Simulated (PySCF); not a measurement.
Cu(CO)(SH), CHCuOS (singlet state).
Bonds: Cu1–C2, Cu1–S4, C2–O3. Hydrogens: H5 on S4.

Computed with PBE0-D3(BJ)/def2-SVP geometry optimisation, gas phase (PySCF 2.14.0).

Problem. Give the optimised bond lengths and angles.

Solution. 
```json
{"bond": "Cu1–C2", "length (Å)": "1.826"}
{"bond": "Cu1–S4", "length (Å)": "2.139"}
{"bond": "C2–O3", "length (Å)": "1.131"}
{"bond": "S4–H5", "length (Å)": "1.354"}
```

A selection of angles:
```json
{"angle": "C2–Cu1–S4", "degrees": "178.4"}
{"angle": "Cu1–C2–O3", "degrees": "179.5"}
{"angle": "Cu1–S4–H5", "degrees": "92.6"}
```

The 4 heavy atoms lie on one line within 0.05 Å.

Point group: Cs (every atom within 0.08 Å of its image). No PBE0-D3(BJ)/def2-SVP frequencies stand behind this structure, so it isn't proved a minimum.

The PBE0-D3(BJ)/def2-SVP geometry optimisation behind this (5 atoms in its input) took 12 s (wall time) on one thread (processor not recorded).
